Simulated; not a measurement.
No3+, 99 electrons, occupied as [Hg] 5f13 6p5 6d1 (not the ground configuration). Calculated with a radial shooting solver on a logarithmic mesh with Libxc functionals: Dirac Kohn-Sham, PBE, spin-unpolarised, spherical densities, point nucleus; open shells fill j = l - 1/2 first.

Unscreened Slater integrals over Kohn-Sham orbitals (hartree). Large and small components are both included. Empty in this configuration: 7s1/2.

integral            value
F0(6d3/2,6d3/2)   0.41513
F2(6d3/2,6d3/2)   0.22228
F0(6d3/2,5f7/2)   0.51195
F2(6d3/2,5f7/2)   0.16446
G3(6d3/2,5f7/2)  0.067128
G5(6d3/2,5f7/2)  0.050977
F0(6d3/2,5f5/2)   0.51403
F2(6d3/2,5f5/2)   0.16025
G1(6d3/2,5f5/2)  0.079948
G3(6d3/2,5f5/2)  0.062390
F0(6d3/2,6p3/2)   0.47306
F2(6d3/2,6p3/2)   0.23604
G1(6d3/2,6p3/2)   0.27617
G3(6d3/2,6p3/2)   0.17243
F0(6d3/2,7s1/2)   0.35134
G2(6d3/2,7s1/2)   0.12836
F0(5f7/2,5f7/2)   0.89503
F2(5f7/2,5f7/2)   0.44368
F4(5f7/2,5f7/2)   0.28992
F6(5f7/2,5f7/2)   0.21303
F0(5f7/2,5f5/2)   0.90811
F2(5f7/2,5f5/2)   0.45046
F4(5f7/2,5f5/2)   0.29455
G2(5f7/2,5f5/2)   0.44960
G4(5f7/2,5f5/2)   0.29409
G6(5f7/2,5f5/2)   0.21620
F0(5f7/2,6p3/2)   0.66429
F2(5f7/2,6p3/2)   0.27692
G2(5f7/2,6p3/2)   0.16395
G4(5f7/2,6p3/2)   0.12327
F0(5f7/2,7s1/2)   0.39913
G3(5f7/2,7s1/2)  0.024461
F0(5f5/2,5f5/2)   0.92176
F2(5f5/2,5f5/2)   0.45795
F4(5f5/2,5f5/2)   0.29977
F0(5f5/2,6p3/2)   0.66895
F2(5f5/2,6p3/2)   0.27323
G2(5f5/2,6p3/2)   0.15509
G4(5f5/2,6p3/2)   0.11764
F0(5f5/2,7s1/2)   0.40027
G3(5f5/2,7s1/2)  0.023196
F0(6p3/2,6p3/2)   0.57486
F2(6p3/2,6p3/2)   0.31516
F0(6p3/2,7s1/2)   0.37849
G1(6p3/2,7s1/2)  0.056708
F0(7s1/2,7s1/2)   0.31772

Timing: the run behind this took 0.24 s on one thread (processor not recorded).
